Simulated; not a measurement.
Input (CCSD(T)/aug-cc-pVDZ):

Input:
```yaml
crystal:
  periodic: [false, false, false]
  atoms:
    - {symbol: Se, position_ang: [-1.69319154, 0.06242990, -0.02419136]}
    - {symbol: C, position_ang: [-0.00077143, -0.22172457, 0.47130751]}
    - {symbol: Se, position_ang: [1.69332767, -0.02330204, -0.05898055]}
basis:
  gaussian:
    orbitals: aug-cc-pVDZ
total_charge: -1
magnetization: {spin_polarized: true, initial_magnetization: 1}
correlation: {method: ccsd_t, electrons: outside_noble_gas}
output: {forces: true}
```

End of the output:

```
cycle   7  -10.55619204 eV  change    5.3e-5 eV  update   3.1e-5
cycle   8  -10.55616017 eV  change    3.2e-5 eV  update   1.5e-5
cycle   9  -10.55615685 eV  change    3.3e-6 eV  update   6.9e-6
cycle  10  -10.55615589 eV  change    9.6e-7 eV  update   2.2e-6
cycle  11  -10.55615707 eV  change   -1.2e-6 eV  update   1.0e-6
cycle  12  -10.55615579 eV  change    1.3e-6 eV  update   4.9e-7
cycle  13  -10.55615577 eV  change    1.9e-8 eV  update   2.1e-7
coupled cluster: 0.42 GiB planned
perturbative correction -0.60027180 eV, -0.0220595818 hartree
the calculation of the forces begins
Total energy: -131646.32320106 eV, -4837.9131445563 hartree
Atom 0 at    -1.693192     0.062430    -0.024191 Å, force    -0.518706     0.098905    -0.176977 eV/Å
Atom 1 at    -0.000771    -0.221725     0.471308 Å, force    -0.000598    -0.171533     0.364618 eV/Å
Atom 2 at     1.693328    -0.023302    -0.058981 Å, force     0.519303     0.072627    -0.187641 eV/Å
Dipole moment:     0.000120     0.034548    -0.073436 e Å
```
